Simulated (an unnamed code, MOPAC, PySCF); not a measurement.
Pair of molecules: HF (SMILES F) (first 2 atoms) with CH6Si (SMILES C[SiH3]); geometry from B3LYP-D3(BJ)/def2-TZVP, rigid monomers moved along the line of their centres of mass till H2···H8 is 1.54 Å.
(charge 0, multiplicity 1):
```xyz
10

F      0.462     0.634    -0.361
H      0.770     0.160     0.381
C     -1.169     0.560     2.496
Si     0.329    -0.498     2.859
H     -0.872     1.569     2.206
H     -1.809     0.631     3.377
H     -1.756     0.137     1.679
H      1.203    -0.591     1.649
H     -0.045    -1.885     3.213
H      1.165     0.077     3.937
```

Counterpoise-corrected where a basis set is named; no monomer relaxation. Rows marked so take none.

Correlated levels freeze the cores. Rows in 6-31G* carry no dispersion term and start afresh at each structure (6-31G* with six Cartesian d functions). MP2/6-31G* freezes PySCF's default core. The state reached by PM7 isn't checked; PM7 holds dispersion and hydrogen-bond terms.

Run with the unnamed code; MOPAC for PM7 (differences of heats of formation); PySCF for 6-31G* rows, the dispersion terms.

| level | interaction energy (meV) |
|---|---|
| PM7 | 146.5 |
| HF/aug-cc-pV(T+d)Z | 36.1 |
| PBE-D4/def2-TZVPPD | -140.8 |
| BP86/6-31G* (no counterpoise) | -84.0 |
| r2SCAN-D4/def2-TZVPPD | -130.2 |
| wB97X-V/def2-TZVPPD | -98.2 |
| wB97M-V/def2-TZVPPD | -96.1 |
| MP2/6-31G* | 61.8 |
| MP2/aug-cc-pV(T+d)Z | … |

### Question
Some entries are withheld; supply them.

### Answer

- MP2/aug-cc-pV(T+d)Z, interaction energy (meV): -74.0
